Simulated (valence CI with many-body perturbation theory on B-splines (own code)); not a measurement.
Results of a calculation; reference values are marked as such.
Es XXIX: what the settings do

Method: relativistic CI+MBPT: three valence electrons over a frozen Dirac-Fock core [Xe] 4f14, radial functions for each j: 6 s, 6 p, 5 d, 5 f, 1 g, with the one-electron correlation potential Σ1, the two-electron term Σ2, the three-electron term Σ3, Breit, model QED; selected CI, second order for the rest, scaled by the run's own slope (own B-spline code, finite nucleus).

The last digits are not significant, and no measured levels were compared; by estimate large intervals hold to a few tenths of a per cent, small ones and those within an open d or f shell to about a per cent. Only levels of the ground parity were solved; by the run's estimate the other parity begins above the list, which can be wrong where configurations are misplaced.

The reference run has the lowest level (5d3/2^3) J=3/2 and an ionisation energy of 825.630 eV. Its largest variational space holds 2333 state functions.

Levels are named by their leading jj configuration (3d3/2^4 stands for four electrons in 3d with j = 3/2), which in mixed levels can hold well under half, so a name can repeat and another be missing. Letters in brackets count levels of one name in rising energy.

Changed runs:
A. Davidson tolerance 2e-05 → 0.001
B. scale of Σ1 1 → 0; scale of Σ2 1 → 0; three-electron term on → off
C. selection threshold (hartree) 2e-08 → 2e-07; highest l with Σ1, explicit Σ2 and valence Breit (higher l get mean screening factors) 3 → 0
D. highest l in the core sums 6 → 2 (bad on purpose)

Excitation energies of the reference run in cm⁻¹, and shifts in cm⁻¹:

| Level | Reference | A | B | C | D |
| --- | --- | --- | --- | --- | --- |
| (5d3/2^2 5d5/2) J=5/2 [a] | 126788 | 0 | -1949 | -1472 | +1793 |
| (5d3/2^2 5d5/2) J=3/2 | 138377 | 0 | -1672 | -1124 | +1069 |
| (5d3/2^2 5d5/2) J=7/2 | 148646 | 0 | -590 | -114 | +2719 |
| (5d3/2^2 5d5/2) J=9/2 | 149479 | 0 | +30 | +720 | +4087 |
| (5d3/2^2 5d5/2) J=1/2 | 149522 | 0 | -1452 | -919 | +457 |
| (5d3/2^2 5d5/2) J=5/2 [b] | 195700 | 0 | -100 | -4.4 | +586 |
| (5d3/2 5d5/2^2) J=7/2 [a] | 272767 | 0 | -3686 | -2854 | +2629 |
| (5d3/2 5d5/2^2) J=9/2 | 283196 | 0 | -2913 | -1850 | +3868 |
| (5d3/2 5d5/2^2) J=3/2 [a] | 291408 | 0 | -4095 | -3509 | +122 |
| (5d3/2 5d5/2^2) J=1/2 | 297360 | 0 | -4093 | -3284 | -50 |
| (5d3/2 5d5/2^2) J=5/2 [a] | 299527 | 0 | -2128 | -1759 | +1835 |
| (5d3/2 5d5/2^2) J=11/2 | 303187 | 0 | -1159 | -52 | +5761 |
| Ionisation energy (eV) | 825.630 | 0 | -3.605 | +0.329 | -1.856 |

No effect on these energies: A.

Cost: 5 timed runs behind this needed 24 to 56 s of wall time each (median 52 s), on one thread of Intel Xeon Platinum 8375C (Ice Lake). The hosts were shared, so the times are rough.
